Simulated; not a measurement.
Exchange energies: the exact (Fock) value of the Kohn-Sham orbitals and density-functional approximations, as 100 (|E| - |E exact|)/|E exact|, negative where the magnitude is too small. Species: Br20+ [Ne] 3s2 3p3; Al9+ [He] 2s2; Yb+ [Xe] 4f14 6s1; Mt4+ [Rn] 5f14 6d5. Method: non-relativistic Kohn-Sham, PBE, spin-polarised, spherical densities, point nucleus; computed with a radial shooting solver on a logarithmic mesh with Libxc functionals. Every spin shell is full or empty, so the densities are truly spherical. Functionals are evaluated on that one density, not self-consistently.

| functional | Br20+ | Al9+ | Yb+ | Mt4+ |
|---|---|---|---|---|
| exact (hartree) | -64.8078 | -10.0439 | -275.707 | -568.731 |
| LDA | -7.17 | -12.54 | -3.80 | -3.33 |
| B88 | +0.05 | -0.11 | +0.34 | +0.02 |
| PBEsol | -3.16 | -5.15 | -1.64 | -1.61 |
| RPBE | -0.03 | +0.58 | +0.05 | -0.26 |
| OPTX | +0.38 | -0.01 | +2.00 | +2.23 |
| WC | -1.37 | -2.92 | -0.39 | -0.57 |
| SOGGA | -3.20 | -5.29 | -1.65 | -1.62 |
| B86b | +0.08 | -0.05 | +0.29 | -0.06 |
| revTPSS | -0.64 | +0.32 | -0.65 | -0.90 |
| MS2 | -0.09 | +0.55 | -0.40 | -0.71 |
| Tao-Mo | -0.36 | +0.70 | -0.57 | -0.85 |

Timing: 4 timed runs behind this took 0.09 to 0.37 s of wall time each, on one thread (processor not recorded).
